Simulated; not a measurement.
Reaction (formal exchange of groups at a B–C bond): `CB(S)S` + `COC(=O)C1CC1` → `COB(S)S` + `CC(=O)C1CC1`

Computed with an electronic-structure code on PBE0-D4/def2-TZVP structures; ΔE is electronic, products minus reactants. CCSD(T)/CBS adds triple-zeta CCSD(T) − MP2 to the extrapolated MP2 energy (def2 sets, frozen cores). This one scheme is used for every species. DFT in def2-TZVPP. B3LYP here is the variant with VWN-RPA as its local correlation; programs differ in this. One conformer a species, not always the lowest.

`CB(S)S`:

Z-matrix (Å, degrees):
```
C
B 1 1.566
H 1 1.095 2 110.3
H 1 1.095 2 110.3 3 117.5
H 1 1.092 2 113.4 3 -121.3
S 2 1.801 1 122.9 3 -58.6
S 2 1.798 1 118.4 3 121.4
H 6 1.344 2 97.4 1 0.0
H 7 1.344 2 99.2 1 180.0
```

`COC(=O)C1CC1`:

Z-matrix (Å, degrees):
```
C
O 1 1.422
H 1 1.091 2 110.7
H 1 1.088 2 105.9 3 -119.7
H 1 1.091 2 110.7 3 120.5
C 2 1.344 1 115.2 3 -60.5
C 6 1.476 2 112.5 1 -180.0
O 6 1.203 2 123.1 1 0.0
C 7 1.508 6 120.4 2 -34.8
C 7 1.508 6 120.4 2 34.8
H 7 1.081 6 112.2 2 -180.0
H 9 1.082 7 116.8 6 1.0
H 9 1.082 7 116.5 6 -141.0
H 10 1.082 7 116.5 6 141.0
H 10 1.082 7 116.8 6 -1.0
```

`COB(S)S`:

Cartesian coordinates in Å:
```
C 0.708 1.254 -0.759
O 0.484 0.505 0.420
B -0.310 -0.587 0.434
S -1.140 -1.153 -1.087
S -0.548 -1.495 1.985
H -0.229 1.663 -1.146
H 1.378 2.075 -0.504
H 1.175 0.636 -1.531
H -1.757 -2.206 -0.530
H 0.240 -0.692 2.719
```

`CC(=O)C1CC1`:

Z-matrix (Å, degrees):
```
C
C 1 1.503
H 1 1.094 2 109.9
H 1 1.094 2 109.9 3 -117.3
H 1 1.088 2 110.3 3 121.4
O 2 1.210 1 122.1 3 -121.2
C 2 1.484 1 116.3 3 58.9
C 7 1.511 2 117.0 1 146.3
C 7 1.511 2 117.1 1 -147.0
H 7 1.083 2 116.6 1 -0.2
H 8 1.082 7 116.9 2 -143.5
H 8 1.083 7 115.3 2 -1.7
H 9 1.083 7 115.3 2 1.9
H 9 1.082 7 116.9 2 143.6
```

Task: Is it downhill or uphill in electronic energy at CCSD(T)/CBS, and by how much? (Best estimate.)

Result: Computed: Downhill: ΔE = -57.7 kJ/mol.

Task: What do these levels give: r2SCAN-D4, PBE0-D4, B3LYP-D4, B2PLYP, SCS-MP2/def2-QZVPP, CCSD/CBS(def2)? (An estimate is asked.)

Result: The calculation gave: r2SCAN-D4 -49.5, PBE0-D4 -49.4, B3LYP-D4 -55.7, B2PLYP -55.9, SCS-MP2/def2-QZVPP -60.2, CCSD/CBS(def2) -58.9 kJ/mol.

Largest T1 diagnostic among the species: 0.013.

Wall-clock times of runs on species here (9 to 15 atoms): PBE0-D4/def2-TZVPP single point (4 runs), 2.5 to 4.1 s each on 2 to 4 threads, plus one NVIDIA H100 GPU for one of the runs; B3LYP-D4/def2-TZVPP single point (4 runs), 4.3 to 13 s each on 2 to 4 threads, plus one NVIDIA H100 GPU for one of the runs; MP2/def2-QZVPP single point (2 runs), 4 to 37 s each on 2 to 4 threads, plus one NVIDIA H100 GPU for one of the runs; PBE0-D4/def2-TZVP vibrational analysis (2 runs), 3.8 to 4.7 min each on 2 to 4 threads, plus one NVIDIA H100 GPU for one of the runs. They ran on AMD EPYC 7R13 or Intel Xeon Platinum 8488C. The hosts and some GPUs were shared, and the program was a development build.
